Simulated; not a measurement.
Reactions of FH$_{3}$OSi (`O[SiH2]F`).

Program: an electronic-structure code. Geometries: PBE0-D4/def2-TZVP. ΔE: electronic, gas phase. CCSD(T)/CBS adds triple-zeta CCSD(T) − MP2 to the extrapolated MP2 energy (def2 sets, frozen cores). This one scheme is used for every species, atoms too. Functionals use def2-TZVPP. Open shells (•) are unrestricted, without spin–orbit coupling. Spin–orbit coupling would lower the free atoms: a little for Cl, F, O, Si. For Ge outer-core shells are correlated without core-valence functions, so the limit isn't a true one: a few kJ/mol of doubt a bond, and 10 to 20 or more in all where bonds break to atoms. Scalar relativity is left out up to krypton. Each species was taken in one conformer, which may not be the lowest.

```
                                                     reaction  ωB97X-V (eV)  PBE-D4 (eV)  HF/CBS(def2) (eV)  r2SCAN-D4 (eV)  CCSD(T)/CBS(def2) (eV)
                                 `O[SiH2]F` → F• + `O[SiH2]`•          6.94         6.86               5.38            6.80                    7.08
   `O[SiH2]F` + `CC[NH][GeH3]` → `O[SiH](F)[NH][GeH3]` + `CC`         -1.62        -1.57              -1.70           -1.69                   -1.66
`O[SiH2]F` + `C[SiH2]N[SiH3]` → `C[SiH2]N[SiH2]O` + `F[SiH3]`          0.05         0.04               0.06            0.05                    0.04
                        `O[SiH2]F` + `BN` → `BN[SiH2]F` + H₂O          0.58         0.56               0.63            0.61                    0.53
    `O[SiH2]F` + `C=C[SiH](O)O` → `C=C[SiH](O)O[SiH2]O` + H–F          0.28         0.28               0.37            0.30                    0.23
                          `O[SiH2]F` + Cl• → `O[SiH]F`• + HCl         -0.26        -0.58               0.17           -0.47                   -0.27
           `O[SiH2]F` + `CC/C=C/CC` → `CC[SiH](O)F` + `C=CCC`         -0.32        -0.33              -0.27           -0.35                   -0.32
    `O[SiH2]F` + `O[Si](O)(O)S` → `O[SiH2]S[Si](O)(O)O` + H–F          0.79         0.60               1.19            0.73                    0.74
                            `O[SiH2]F` → F• + 3 H• + O• + Si•         22.80        22.72              16.88           22.70                   22.95
          `O[SiH2]F` + `FC[SiH2]S` → `F[SiH2][SiH2]S` + `OCF`          1.46         1.27               1.61            1.46                    1.56
```

Largest T1 diagnostic: 0.015, for `O[SiH2]`•.

Wall times of runs on species here (2 to 18 atoms): PBE-D4/def2-TZVPP single point (24 runs), 0.2 to 13 s each on 2 to 4 threads, plus one NVIDIA H100 GPU for 4 of the runs; r2SCAN-D4/def2-TZVPP single point (24 runs), 0.45 to 11 s each on 2 to 4 threads, plus one NVIDIA H100 GPU for 4 of the runs; CCSD(T)/def2-TZVPP single point (24 runs), 0.25 s to 3.8 min each on 2 to 4 threads, plus one NVIDIA H100 GPU for 6 of the runs; PBE0-D4/def2-TZVP vibrational analysis (20 runs), 0.8 s to 3.1 min each on 2 to 4 threads, plus one NVIDIA H100 GPU for 2 of the runs. They ran on various AMD EPYC, Arm Neoverse and Intel Xeon processors (where recorded). Some hosts and some GPUs were shared, so the times are rough. The program was a development build.
